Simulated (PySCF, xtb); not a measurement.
In(Cl)2(OH)(OH2) (Cl2H3InO2), SMILES O.[OH][In]([Cl])[Cl] (of its parts, which are bonded in the computed structure), neutral, multiplicity 1. The values are those of a single conformer.

Harmonic wavenumbers (cm⁻¹) from GFN2-xTB (xtb 6.7.1) at its own minimum, in rising order: 36, 76, 79, 102, 127, 149, 207, 237, 279, 323, 388, 413, 505, 700, 1452, 3476, 3524, 3666.

### Question
What does PBE-D3(BJ)/def2-SVP (PySCF) give at its own minimum? (Estimate from the structure and the level; the computed values follow.)

### Answer
73, 84, 88, 108, 224, 280, 291, 336, 376, 447, 549, 578, 775, 968, 1564, 3126, 3700, 3717. Paired by order, the mean absolute difference is 125 cm⁻¹ and the zero-point energies are 22.5 and 24.7 kcal/mol.
